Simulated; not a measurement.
A structure relaxed at r2SCAN-D4/def2-SVP, charge 1, sextet:

```xyz
31

Fe   -0.583   -0.073    0.178
N    -1.217   -0.543    1.925
C    -1.663   -0.787    3.017
S    -2.238   -1.115    4.457
N    -2.162    0.122   -0.892
C    -3.180    0.184   -1.533
S    -4.514    0.274   -2.384
N     1.499   -0.530    1.027
C     1.601   -2.003    1.111
C     1.135   -2.613   -0.199
N    -0.237   -2.152   -0.475
H     2.317   -0.155    0.538
H     1.525   -0.133    1.968
H     2.623   -2.343    1.352
H     0.942   -2.334    1.930
H     1.782   -2.276   -1.027
H     1.212   -3.713   -0.158
H    -0.911   -2.659    0.108
H    -0.514   -2.338   -1.441
N    -0.412    2.071    0.673
C     0.434    2.808   -0.281
C     0.223    2.230   -1.670
N     0.519    0.782   -1.645
H    -1.389    2.372    0.595
H    -0.144    2.257    1.642
H     0.227    3.892   -0.283
H     1.487    2.683    0.026
H    -0.833    2.347   -1.964
H     0.834    2.774   -2.410
H     1.529    0.635   -1.715
H     0.109    0.336   -2.469
```

**Question.** Give its formula, name or SMILES and point group.

**Answer.** cis-[Fe(NCS)2(en)2]+ (C6H16FeN6S2⁺). Point group C2 (tolerance 0.1 Å).

**Question.** Summarise the bond lengths by kind (pairs closer than 1.2 times the sum of covalent radii, bridged metal pairs left out).

**Answer.** 6 × C–N 1.20 to 1.48 Å; 6 × Fe–N 1.92 to 2.29 Å; 2 × C–C 1.52 Å; 2 × C–S 1.58 Å; 8 × C–H 1.10 Å; 8 × H–N 1.02 to 1.03 Å. The metal has 6 neighbours: N 1.92 Å, N 1.92 Å, N 2.29 Å, N 2.21 Å, N 2.21 Å, N 2.29 Å.

The r2SCAN-D4/def2-SVP relaxation behind this (31 atoms in its input) needed 2.6 min (wall time) on one NVIDIA H100 GPU, with 2 threads of AMD EPYC 7R13. The command was `dft run in.yaml --threads 2 --pin off --events-out ev --progress --plain --max-ram 32768MiB --backend cuda --devices 0, --max-vram 18GiB`. The host and GPU were shared, so the time is rough. The program was a development build.
